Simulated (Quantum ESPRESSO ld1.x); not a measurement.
Am54+, 41 electrons, occupied as [Kr] 4d5 (the NIST ground configuration).

All-electron calculation, scalar-relativistic Kohn-Sham, LDA (Slater exchange, VWN5 correlation), spin-polarised, spherical densities, point nucleus; open shells are filled with parallel spins first. Program: ld1.x of Quantum ESPRESSO 7.5.

Energy parts (eV):
| part | energy |
|---|---|
| total | -767226.6 |
| kinetic | 927787.9 |
| electron-nucleus | -1833988.9 |
| Hartree | 148958.0 |
| exchange-correlation | -9983.6 |

Orbitals (lengths in bohr, moments of r in powers of bohr; r(90%) holds 90 % of the orbital's charge):
| orbital | occ. | eigenvalue (eV) | r(90%) | <r^4> |
|---|---|---|---|---|
| 1s up | 1 | -128446 | 0.0242 | 1.642e-07 |
| 1s down | 1 | -128446 | 0.0242 | 1.642e-07 |
| 2s up | 1 | -26645.7 | 0.0853 | 0.00002209 |
| 2s down | 1 | -26638.1 | 0.0853 | 0.00002209 |
| 2p up | 3 | -22379.9 | 0.0840 | 0.00002082 |
| 2p down | 3 | -22373.0 | 0.0840 | 0.00002082 |
| 3s up | 1 | -8855.53 | 0.205 | 0.0007453 |
| 3s down | 1 | -8850.26 | 0.205 | 0.0007437 |
| 3p up | 3 | -7672.98 | 0.215 | 0.0008952 |
| 3p down | 3 | -7667.28 | 0.215 | 0.0008924 |
| 3d up | 5 | -6728.35 | 0.201 | 0.0006757 |
| 3d down | 5 | -6721.16 | 0.201 | 0.0006739 |
| 4s up | 1 | -4062.76 | 0.399 | 0.01112 |
| 4s down | 1 | -4045.15 | 0.400 | 0.01114 |
| 4p up | 3 | -3633.27 | 0.424 | 0.01406 |
| 4p down | 3 | -3616.00 | 0.425 | 0.01411 |
| 4d up | 5 | -3259.07 | 0.430 | 0.01450 |
| 4d down | 0 | -3241.68 | 0.430 | 0.01457 |

The highest occupied level is 4d up at -3259.1 eV. Spin moment in Bohr magnetons: 5. For comparison, the ionisation energy in NIST's Atomic Spectra Database is 3251 eV (theoretical). In exact Kohn-Sham theory the highest level is minus the ionisation energy; the functional's error, spin-orbit coupling or QED terms that a run lacks, the filling of open shells and the uncertainty of a tabulated value can all part the two. Summed over all electrons, <r^2> = 1.693 bohr^2, which gives a Langevin (diamagnetic) susceptibility term of -1.34 x 10^-6 cm^3/mol.

Beside tabulated values, note that scalar-relativistic runs lack spin-orbit coupling.

Timing: the calculation behind this needed 0.89 s on one thread (processor not recorded).
